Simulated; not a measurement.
Coupled-cluster diagnostics for Cu(py)(CF3) (C₆H₅CuF₃N).

Geometry of the singlet (PBE-D4/def2-SVP):

```xyz
16

Cu   -0.4879    0.2066   -1.7592
N     0.0206   -0.0124    0.0796
C    -0.8838   -0.4131    1.0062
C    -0.5515   -0.5822    2.3538
C     0.7652   -0.3295    2.7668
C     1.7017    0.0852    1.8082
C     1.2924    0.2317    0.4793
H    -1.9052   -0.6012    0.6411
H    -1.3221   -0.9093    3.0666
H     1.0571   -0.4536    3.8205
H     2.7457    0.2956    2.0816
H     1.9961    0.5542   -0.3035
C    -0.9975    0.4322   -3.6111
F    -0.8773   -0.7138   -4.3667
F    -0.2482    1.3766   -4.2801
F    -2.3052    0.8330   -3.7829
```

Correlated methods freeze 19 core orbitals.

**Question.** Estimate the CCSD(T) correlation energy, the shares of MP2 and (T), T1 and the reference's ⟨S²⟩ for: charge 0, singlet, own geometry in def2-TZVPP; and the rough time on 2 threads of AMD EPYC 7R13 on a shared host and a share (18 GiB) of an NVIDIA H100 80GB HBM3.

**Answer.** 
```csv
state,basis,correlation (eV),MP2 share (%),(T) share (%),T1,⟨S²⟩ (pure),wall time,remarks
"charge 0, singlet, own geometry",def2-TZVPP,-67.436,98.1,4.4,0.019,0.00 (0.00),96 s,restricted SCF unstable
```
Customary marks for T1 are 0.02 (closed shells), 0.045 (open shells) and about 0.05 (3d metals). T1 stays under 0.02 throughout.
